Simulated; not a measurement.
All-electron atom: Co2+ in [Ar] 3d7 (the NIST ground configuration).

All-electron calculation, scalar-relativistic Kohn-Sham, PW91, spin-polarised, spherical densities, finite nucleus; open shells are filled with parallel spins first; Fermi nuclear charge, rms radius 3.7875 fm. Program: a radial shooting solver on a logarithmic mesh with Libxc functionals.

Energy parts (hartree):
total: -1392.63286
kinetic: 1410.60905
electron-nucleus: -3318.55908
Hartree: 574.69810
exchange-correlation: -59.38093

Orbitals (lengths in bohr, moments of r in powers of bohr):
\begin{tabular}{lrrrr}
orbital & occ. & eigenvalue (hartree) & <1/r> & <r^4> \\ \hline
1s down & 1 & -279.7997 & 27.03 & 0.00004637 \\
1s up & 1 & -279.7994 & 27.03 & 0.00004637 \\
2s up & 1 & -33.75171 & 5.811 & 0.01037 \\
2s down & 1 & -33.69470 & 5.817 & 0.01032 \\
2p up & 3 & -29.01030 & 5.704 & 0.007862 \\
2p down & 3 & -28.96714 & 5.710 & 0.007811 \\
3s up & 1 & -4.51498 & 1.833 & 0.7761 \\
3s down & 1 & -4.39273 & 1.827 & 0.7871 \\
3p up & 3 & -3.16547 & 1.690 & 1.078 \\
3p down & 3 & -3.04570 & 1.682 & 1.106 \\
3d up & 5 & -1.04367 & 1.323 & 4.360 \\
3d down & 2 & -0.93352 & 1.294 & 5.330 \\
\end{tabular}

The highest occupied level is 3d down at -25.402 eV. For comparison, the ionisation energy in NIST's Atomic Spectra Database is 33.5 eV (semi-empirical). In exact Kohn-Sham theory the highest level is minus the ionisation energy, but local and semilocal functionals leave it too shallow, through self-interaction and a potential that decays too fast; potentials with the right tail come closer. Spin moment in Bohr magnetons: 3.

Run time: the calculation behind this needed 0.19 s of wall time on one thread (processor not recorded).
